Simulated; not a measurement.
Consider the ligand exchange at the Si–N bond: `C=N[SiH2]N` + H–F → `C=N[SiH2]F` + NH₃.

Program: an electronic-structure code. Geometries: PBE0-D4/def2-TZVP. ΔE: electronic, gas phase. CCSD(T)/CBS adds triple-zeta CCSD(T) − MP2 to the extrapolated MP2 energy (def2 sets, frozen cores). This one scheme is used for every species. DFT in def2-TZVPP. One conformer a species, not always the lowest.

```csv
level,ΔE (kJ/mol)
PBE-QIDH,-87.3
CCSD/def2-TZVPP,-91.0
```

Question: What does CCSD(T)/CBS give? (Estimate.)

Answer: the program gave: -88.3 kJ/mol. The listed levels differ from it by 1.0, -2.7 kJ/mol.

Largest T1 diagnostic among the species: 0.013.

Leaving LDA and LC-ωPBE aside and taking each functional with its dispersion term where it has one, the values, not all of them listed here, spread over 13.8 kJ/mol, from B97M-V to revPBE-D4. LDA lies +7.3 kJ/mol from PBE without D4. In def2-TZVPP, CCSD(T) changes the Hartree–Fock value by +14.9 kJ/mol (the triples alone add +2.0 kJ/mol) and MP2 changes it by +17.4 kJ/mol.

CCSD(T)/CBS has its own doubt, a few kJ/mol and more with outer-core shells, so smaller differences from it don't rank the levels.

Wall times of runs on species here (2 to 10 atoms): revPBE-D4/def2-TZVPP single point (4 runs), 0.15 to 2.1 s each; PBE0-D4/def2-TZVP vibrational analysis (4 runs), 1.2 s to 2.3 min each. They ran on 2 threads of various AMD EPYC, Arm Neoverse and Intel Xeon processors (where recorded). Some hosts were shared, so the times are rough. The program was a development build.
